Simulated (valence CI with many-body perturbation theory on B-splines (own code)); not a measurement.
**Ds79+: electric-dipole lines**

Calculated by relativistic CI+MBPT: three valence electrons over a frozen Dirac-Fock core [Ar] 3d10, radial functions for each j: 11 s, 11 p, 10 d, 8 f, 5 g, 2 h, with the one-electron correlation potential Σ1, the two-electron term Σ2, the three-electron term Σ3, Breit, model QED; selected CI, second order for the rest, scaled by the run's own slope (own B-spline code, finite nucleus).

The last digits are not significant, and no measured levels were compared; by estimate large intervals hold to a few tenths of a per cent, small ones and those within an open d or f shell to about a per cent.

Lines 201 to 250 of 600 in falling wavelength, among levels below 3166.0 eV, chosen from the strongest by gf and those to the six lowest levels. Wavelengths and rates use the calculated energies. Electric multipoles are in the length gauge, E1 and E2 with the static RPA response of the core. Weak lines are less certain than strong ones. Lines between different terms over intervals too small for the method are left out, as are lines whose strength nearly cancels. Where a level lies close to another of its J and parity, the split of strength between their lines is uncertain. The highest levels of a list are the least certain.

Levels are named by their leading jj configuration (3d3/2^4 stands for four electrons in 3d with j = 3/2), which in mixed levels can hold well under half, so a name can repeat and another be missing. Letters in brackets count levels of one name in rising energy.

| λ vac (nm) | Upper | Lower | A (s⁻¹) | S (a.u.) with core polarisation | S without |
| --- | --- | --- | --- | --- | --- |
| 2.768 | (4s 4d5/2 4f5/2) J=7/2 [a] | (4s 4p3/2 4f5/2) J=5/2 [a] | 2.06e+12 | 1.72e-01 | 1.79e-01 |
| 2.767 | (4s 4d5/2^2) J=1/2 | (4s 4p3/2 4d5/2) J=3/2 [b] | 2.42e+12 | 5.06e-02 | 5.26e-02 |
| 2.766 | (4s 4d5/2 4f5/2) J=9/2 [a] | (4s 4d3/2 4d5/2) J=7/2 [b] | 2.36e+11 | 2.46e-02 | 2.56e-02 |
| 2.765 | (4p1/2 4d3/2 4d5/2) J=3/2 [a] | (4p1/2 4p3/2 4d3/2) J=3/2 [a] | 1.11e+12 | 4.64e-02 | 4.82e-02 |
| 2.765 | (4s 4d5/2 4f5/2) J=5/2 [a] | (4s 4p3/2 4f5/2) J=7/2 [a] | 2.32e+11 | 1.45e-02 | 1.51e-02 |
| 2.764 | (4p1/2 4p3/2 4f5/2) J=3/2 [b] | (4p1/2 4p3/2 4d3/2) J=3/2 [b] | 1.05e+12 | 4.39e-02 | 4.56e-02 |
| 2.757 | (4s 4d5/2 4f5/2) J=3/2 [b] | (4s 4d3/2 4d5/2) J=1/2 | 4.06e+11 | 1.68e-02 | 1.75e-02 |
| 2.757 | (4p1/2^2 4d5/2) J=5/2 | (4p1/2^2 4p3/2) J=3/2 | 1.69e+12 | 1.05e-01 | 1.09e-01 |
| 2.755 | (4p1/2 4d5/2^2) J=1/2 | (4p1/2 4p3/2 4d5/2) J=1/2 | 1.09e+12 | 2.26e-02 | 2.35e-02 |
| 2.755 | (4p1/2 4p3/2 4d5/2) J=3/2 [b] | (4p1/2 4p3/2^2) J=1/2 | 1.71e+12 | 7.08e-02 | 7.35e-02 |
| 2.754 | (4p1/2 4d5/2^2) J=1/2 | (4p1/2 4p3/2 4d5/2) J=3/2 [b] | 2.69e+12 | 5.54e-02 | 5.76e-02 |
| 2.754 | (4p1/2 4p3/2 4d5/2) J=1/2 | (4p1/2 4p3/2^2) J=1/2 | 2.10e+12 | 4.32e-02 | 4.49e-02 |
| 2.753 | (4s 4p3/2 4d5/2) J=5/2 [a] | (4s 4p3/2^2) J=5/2 | 1.49e+12 | 9.23e-02 | 9.59e-02 |
| 2.749 | (4p1/2 4d3/2 4d5/2) J=1/2 | (4p1/2 4p3/2 4d3/2) J=1/2 [a] | 1.63e+12 | 3.34e-02 | 3.47e-02 |
| 2.748 | (4s 4d5/2 4f5/2) J=5/2 [a] | (4s 4p3/2 4f5/2) J=3/2 [a] | 1.27e+12 | 7.81e-02 | 8.11e-02 |
| 2.747 | (4s 4d5/2 4f5/2) J=5/2 [b] | (4s 4d3/2 4d5/2) J=3/2 [b] | 4.20e+11 | 2.58e-02 | 2.68e-02 |
| 2.746 | (4s 4p3/2 4d5/2) J=1/2 | (4s 4p3/2^2) J=1/2 | 2.23e+12 | 4.56e-02 | 4.74e-02 |
| 2.741 | (4p1/2 4d3/2 4d5/2) J=3/2 [b] | (4p1/2 4p3/2 4d3/2) J=1/2 [b] | 1.79e+12 | 7.28e-02 | 7.56e-02 |
| 2.740 | (4p1/2 4p3/2 4f5/2) J=1/2 | (4p1/2 4p3/2 4d3/2) J=1/2 [b] | 1.01e+12 | 2.06e-02 | 2.14e-02 |
| 2.738 | (4s 4p3/2 4d5/2) J=3/2 [b] | (4s 4p3/2^2) J=3/2 | 3.07e+11 | 1.24e-02 | 1.29e-02 |
| 2.738 | (4s 4p1/2 4f5/2) J=3/2 | (4s 4p1/2 4d3/2) J=1/2 | 1.06e+12 | 4.28e-02 | 4.45e-02 |
| 2.736 | (4s 4d5/2 4f5/2) J=9/2 [b] | (4s 4d3/2 4d5/2) J=9/2 | 1.25e+11 | 1.27e-02 | 1.32e-02 |
| 2.735 | (4p1/2 4d3/2 4d5/2) J=5/2 [b] | (4p1/2 4p3/2 4d3/2) J=3/2 [b] | 2.21e+12 | 1.34e-01 | 1.39e-01 |
| 2.734 | (4s 4d5/2^2) J=5/2 | (4s 4p3/2 4d5/2) J=3/2 [a] | 5.74e+11 | 3.48e-02 | 3.61e-02 |
| 2.734 | (4s 4d5/2 4f5/2) J=7/2 [b] | (4s 4d3/2 4d5/2) J=5/2 [b] | 2.81e+11 | 2.27e-02 | 2.36e-02 |
| 2.732 | (4s 4d3/2 4d5/2) J=7/2 [b] | (4s 4p3/2 4d3/2) J=7/2 | 1.96e+11 | 1.58e-02 | 1.64e-02 |
| 2.730 | (4s 4p1/2 4d5/2) J=7/2 | (4s 4p1/2 4p3/2) J=5/2 | 1.75e+12 | 1.41e-01 | 1.46e-01 |
| 2.730 | (4s 4d3/2 4f5/2) J=3/2 [a] | (4s 4d3/2^2) J=3/2 | 7.99e+11 | 3.21e-02 | 3.33e-02 |
| 2.730 | (4s^2 4f5/2) J=5/2 | (4s^2 4d3/2) J=3/2 | 1.22e+12 | 7.36e-02 | 7.65e-02 |
| 2.729 | (4s 4d5/2 4f5/2) J=3/2 [a] | (4s 4p3/2 4f5/2) J=5/2 [a] | 6.38e+11 | 2.56e-02 | 2.66e-02 |
| 2.729 | (4s 4p3/2 4f5/2) J=3/2 [b] | (4s 4p3/2 4d3/2) J=1/2 [b] | 1.39e+12 | 5.60e-02 | 5.81e-02 |
| 2.729 | (4s 4d5/2 4f5/2) J=3/2 [a] | (4s 4p3/2 4f5/2) J=1/2 | 6.95e+11 | 2.79e-02 | 2.90e-02 |
| 2.728 | (4s 4d5/2^2) J=1/2 | (4s 4p3/2 4d5/2) J=1/2 | 1.30e+12 | 2.60e-02 | 2.70e-02 |
| 2.727 | (4s 4d5/2^2) J=7/2 | (4s 4p3/2 4d5/2) J=7/2 [b] | 9.56e+11 | 7.66e-02 | 7.96e-02 |
| 2.725 | (4s 4d3/2 4d5/2) J=3/2 [a] | (4s 4p3/2 4d3/2) J=3/2 [a] | 1.12e+12 | 4.45e-02 | 4.63e-02 |
| 2.723 | (4s 4d3/2 4f7/2) J=3/2 | (4p1/2 4p3/2 4d5/2) J=3/2 [a] | 3.87e+11 | 1.54e-02 | 1.60e-02 |
| 2.723 | (4s 4d5/2 4f5/2) J=3/2 [b] | (4s 4d3/2 4d5/2) J=3/2 [b] | 1.37e+12 | 5.46e-02 | 5.67e-02 |
| 2.723 | (4s 4d3/2 4f5/2) J=5/2 [b] | (4s 4d3/2^2) J=5/2 | 6.61e+11 | 3.95e-02 | 4.11e-02 |
| 2.723 | (4s^2 4d5/2) J=5/2 | (4s^2 4p3/2) J=3/2 | 2.13e+12 | 1.27e-01 | 1.32e-01 |
| 2.720 | (4s 4d3/2 4f5/2) J=3/2 [b] | (4s 4d3/2^2) J=1/2 | 1.19e+12 | 4.74e-02 | 4.93e-02 |
| 2.718 | (4s 4d5/2^2) J=5/2 | (4s 4p3/2 4d5/2) J=7/2 [a] | 3.15e+11 | 1.87e-02 | 1.95e-02 |
| 2.718 | (4s 4d5/2 4f5/2) J=1/2 [b] | (4s 4d3/2 4d5/2) J=1/2 | 9.68e+11 | 1.92e-02 | 1.99e-02 |
| 2.715 | (4p1/2 4p3/2 4d5/2) J=5/2 [b] | (4p1/2 4p3/2^2) J=5/2 | 3.72e+11 | 2.20e-02 | 2.29e-02 |
| 2.714 | (4s 4p3/2 4f5/2) J=5/2 [b] | (4s 4p3/2 4d3/2) J=3/2 [b] | 1.98e+12 | 1.17e-01 | 1.22e-01 |
| 2.712 | (4s 4p1/2 4d5/2) J=5/2 [a] | (4s 4p1/2 4p3/2) J=3/2 [a] | 1.97e+12 | 1.16e-01 | 1.21e-01 |
| 2.711 | (4s 4d3/2 4f5/2) J=5/2 [a] | (4s 4d3/2^2) J=3/2 | 6.84e+11 | 4.04e-02 | 4.19e-02 |
| 2.710 | (4p1/2 4p3/2 4d5/2) J=7/2 [b] | (4p1/2 4p3/2^2) J=5/2 | 3.00e+12 | 2.36e-01 | 2.45e-01 |
| 2.708 | (4s 4d3/2 4f5/2) J=1/2 | (4s 4d3/2^2) J=1/2 | 1.55e+12 | 3.03e-02 | 3.15e-02 |
| 2.707 | (4s 4p3/2 4d5/2) J=3/2 [b] | (4s 4p3/2^2) J=1/2 | 1.74e+12 | 6.83e-02 | 7.09e-02 |
| 2.707 | (4s 4p3/2 4d5/2) J=5/2 [b] | (4s 4p3/2^2) J=3/2 | 3.48e+12 | 2.04e-01 | 2.12e-01 |

Cost: the run behind this needed 1.8 min (wall time) on one thread of Arm Neoverse V1. The host was shared, so the time is rough.
